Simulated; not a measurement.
Consider the ligand exchange at the Si–O bond: `BO[SiH2][SiH2]O` + `O=CO` → `O=CO[SiH2][SiH2]O` + `BO`.

Computed with an electronic-structure code on PBE0-D4/def2-TZVP structures; ΔE is electronic, products minus reactants. CBS: MP2 limit from def2 TZ/QZ plus the TZ coupled-cluster correction, frozen cores. This one scheme is used for every species. Functionals use def2-TZVPP. Each species was taken in one conformer, which may not be the lowest.

| level | ΔE (kcal/mol) | difference from CCSD(T)/CBS |
| --- | --- | --- |
| PBE0-D4 | -4.2 | -0.1 |
| B2PLYP | -3.2 | 0.9 |
| r2SCAN | -4.4 | -0.3 |
| PBE0 | -3.5 | 0.6 |
| HF/def2-TZVPP | -0.6 | 3.5 |
| MP2/def2-TZVPP | -3.9 | 0.2 |
| CCSD(T)/def2-TZVPP | -4.0 | 0.1 |
| HF/def2-QZVPP | -0.5 | 3.6 |
| MP2/def2-QZVPP | -3.9 | 0.2 |
| CCSD/CBS(def2) | -3.4 | 0.7 |
| CCSD(T)/CBS | -4.1 | 0 |

Largest T1 diagnostic among the species: 0.016.

In def2-TZVPP, CCSD(T) changes the Hartree–Fock value by −3.4 kcal/mol (the triples alone add −0.8 kcal/mol) and MP2 changes it by −3.3 kcal/mol. The D4 term adds −1.3 kcal/mol with B3LYP and −0.7 kcal/mol with PBE0; it sums over pairs of atoms, weighted by their polarisabilities, and B3LYP, whose exchange is more repulsive, gets the larger term.

CCSD(T)/CBS has its own doubt, a few kJ/mol and more with outer-core shells, so smaller differences from it don't rank the levels.

B3LYP here is the variant with VWN-RPA as its local correlation; programs differ in this.

Wall-clock times of runs on species here (5 to 12 atoms): PBE0-D4/def2-TZVPP single point (4 runs), 0.65 to 3.6 s each on 2 to 4 threads, plus one NVIDIA H100 GPU for one of the runs; CCSD(T)/def2-QZVPP single point (2 runs), 37 s to 8 min each on 2 threads. They ran on various AMD EPYC and Arm Neoverse processors (where recorded). Some hosts and some GPUs were shared, so the times are rough. The program was a development build.
